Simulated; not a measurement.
Reactions of C2H7InO (`OC[CH2][InH2]`).

Calculated with an electronic-structure code (gas phase, PBE0-D4/def2-TZVP geometries, no zero-point term in ΔE). CCSD(T)/CBS is the MP2 limit (def2-TZVPP, def2-QZVPP) plus CCSD(T) − MP2 in def2-TZVPP, frozen cores. This one scheme is used for every species, atoms too. No spin–orbit coupling; open shells (•) take unrestricted orbitals. Spin–orbit coupling would lower the free atoms: a little for C, O; strongly for In. def2 core potentials past Kr. Bonds to As, Ge, In, Te are less sure, by a few kJ/mol each and by 10 to 20 or more in all where they break to atoms, as the def2 sets lack core-valence functions. Scalar relativity is left out up to krypton. One conformer a species, not always the lowest. Close contacts that the SMILES don't draw, and that count in the energies: In···O 2.48 Å in `OC[CH2][InH2]`.

```tsv
reaction	CCSD/CBS(def2) (eV)
`OC[CH2][InH2]` → 2 C• + 7 H• + In• + O•	37.39
`OC[CH2][InH2]` + `[GeH3][TeH]` → `OC[Te][GeH3]` + `[CH3][InH2]`	0.25
`OC[CH2][InH2]` + H₂ → `[CH3][InH2]` + CH₃OH	-0.34
`OC[CH2][InH2]` + HCl → `[Cl][InH2]` + ethanol	-1.39
`OC[CH2][InH2]` + H₂ → `C[CH2][InH2]` + H₂O	-0.80
`OC[CH2][InH2]` + BH₃ → `BCCO` + `[InH3]`	0.00
`OC[CH2][InH2]` + arsine → `[AsH2][InH2]` + ethanol	-0.80
`OC[CH2][InH2]` + NH₃ → `N[CH2][InH2]` + CH₃OH	0.93
```

**Question.** Give the CCSD(T)/CBS values in the same order. (Best estimate.)

**Answer.** Computed: 37.92, 0.23, -0.26, -1.34, -0.75, 0.04, -0.76, 0.97 eV.

Largest T1 diagnostic: 0.015, for In•.

Wall times of runs on species here (2 to 11 atoms): PBE0-D4/def2-TZVPP single point (18 runs), 0.05 to 3 s each; PBE0-D4/def2-TZVP vibrational analysis (17 runs), 0.15 s to 2.3 min each. They ran on 2 to 4 threads of various AMD EPYC, Arm Neoverse and Intel Xeon processors (where recorded). Some hosts were shared with other jobs. The program was a development build.
